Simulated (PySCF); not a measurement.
Cu(acnac)(AsMe3), C8H17AsCuNO (singlet state).
Geometry (PBE0-D3(BJ)/def2-SVP, Å), atoms numbered from 1 in this order:
```xyz
29
C8H17AsCuNO angstrom
Cu    -0.7890    0.3870   -0.3796
O      1.1050   -0.0515    0.2653
C      1.9245    0.8802    0.5024
C      3.2859    0.4417    0.9917
C      1.6910    2.2598    0.3498
C      0.5122    2.8942   -0.1089
C      0.5517    4.3989   -0.2334
N     -0.5990    2.2783   -0.4570
H      3.9516    1.2789    1.2392
H      3.1601   -0.1986    1.8784
H      3.7630   -0.1790    0.2167
H      2.5196    2.9211    0.6054
H      1.3894    4.8398    0.3219
H     -0.3857    4.8436    0.1354
H      0.6598    4.6839   -1.2930
H     -1.3165    2.9335   -0.7545
As    -1.5492   -1.7556   -0.3544
C     -3.1407   -2.5356   -1.1603
C     -0.1500   -2.9021   -1.0636
C     -1.6721   -2.4477    1.4589
H     -3.1798   -3.6202   -0.9804
H     -3.1283   -2.3460   -2.2429
H     -4.0368   -2.0622   -0.7348
H     -0.1006   -2.7883   -2.1557
H      0.7946   -2.5439   -0.6298
H     -0.3198   -3.9584   -0.8088
H     -0.7451   -2.1739    1.9821
H     -2.5199   -1.9797    1.9787
H     -1.7953   -3.5406    1.4617
```

Computed at PBE0/pcSseg-1 (pcSseg-2 on Cu) (PySCF, non-relativistic), with Q(63Cu) = −0.22 b, Q(17O) = −0.0256 b, Q(14N) = 0.02044 b, Q(75As) = 0.314 b: Cu1, 63Cu (I = 3/2): χzz = -62.91 MHz, η = 0.237; O2, 17O (I = 5/2): χzz = 8.309 MHz, η = 0.536; N8, 14N (I = 1): χzz = 2.336 MHz, η = 0.314; As17, 75As (I = 3/2): χzz = -178.5 MHz, η = 0.072.

Question: Where would the pure quadrupole (NQR) lines of 63Cu at Cu1 fall for the rigid, isolated species?

Answer: From ν = (|χ|/2)√(1 + η²/3): ν = 31.75 MHz (copper bonded to As, N and O).

Question: Where would the pure quadrupole (NQR) lines of 17O at O2 fall for the rigid, isolated species?

Answer: From the eigenvalues of H = χ/[4I(2I − 1)] × [3Iz² − I(I + 1) + η(Ix² − Iy²)], steps between neighbouring levels, labelled as for η = 0: ±1/2↔±3/2 1.588 MHz, ±3/2↔±5/2 2.373 MHz (oxygen bonded to C and Cu).

Question: Find the zero-field quadrupole resonance frequencies of 14N at N8.

Answer: From ν± = (3/4)|χ|(1 ± η/3) and ν0 = |χ|η/2: ν+ 1.936 MHz, ν− 1.569 MHz, ν0 0.367 MHz (nitrogen bonded to C, Cu and H).

Question: Find the zero-field quadrupole resonance frequencies of 75As at As17.

Answer: From ν = (|χ|/2)√(1 + η²/3): ν = 89.34 MHz (arsenic bonded to 3 C and Cu).

In a crystal, neighbours and librations shift these lines. The calculation is non-relativistic, for arsenic too. The basis is small and wasn't made for field gradients, so the couplings can be 20 % off. Field gradients at transition-metal nuclei can change strongly with the functional.

These values come from a run that also computed NMR shieldings. The run took 1.8 min wall, 4.1 min CPU (grids of density and orbitals included) on 2 threads, Intel Xeon 6975P-C (x86_64), shared host, and the process peaked at 3.2 GiB of memory.
